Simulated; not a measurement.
Isolated molecules relaxed with PBE0-D4/def2-TZVP; ΔE leaves out vibrations. CCSD(T)/CBS adds triple-zeta CCSD(T) − MP2 to the extrapolated MP2 energy (def2 sets, frozen cores). This one scheme is used for every species. Functionals use def2-TZVPP. B3LYP here is the variant with VWN-RPA as its local correlation; programs differ in this. Each species was taken in one conformer, which may not be the lowest.

Reaction (substitution at a C–Si bond): `C[Si@H]1S[C@H]1F` + `O=CO` → `COC=O` + `FC1[SiH2]S1`

CCSD(T)/CBS gives +94.6 kJ/mol.

Another level gave +91.7 kJ/mol. Which?
A. MP2/def2-TZVPP
B. HF/def2-TZVPP
C. CCSD/def2-TZVPP
D. B3LYP/def2-TZVPP

C. CCSD/def2-TZVPP 91.7, MP2/def2-TZVPP 99.3, HF/def2-TZVPP 81.6, B3LYP 87.3 kJ/mol.

Largest T1 diagnostic among the species: 0.016.

In def2-TZVPP, CCSD(T) changes the Hartree–Fock value by +10.5 kJ/mol (the triples alone add +0.4 kJ/mol) and MP2 changes it by +17.7 kJ/mol. The D4 term adds +3.3 kJ/mol with B3LYP and +2.0 kJ/mol with PBE0; it sums over pairs of atoms, weighted by their polarisabilities, and B3LYP, whose exchange is more repulsive, gets the larger term.

CCSD(T)/CBS has its own doubt, a few kJ/mol and more with outer-core shells, so smaller differences from it don't rank the levels.

Wall times of runs on species here (5 to 10 atoms): PBE0-D4/def2-TZVPP single point (4 runs), 1.6 to 2.9 s each on 2 to 4 threads; PBE0-D4/def2-TZVP vibrational analysis (3 runs), 51 to 97 s each on 2 threads. They ran on various AMD EPYC and Arm Neoverse processors (where recorded). Some hosts were shared, and the program was a development build.
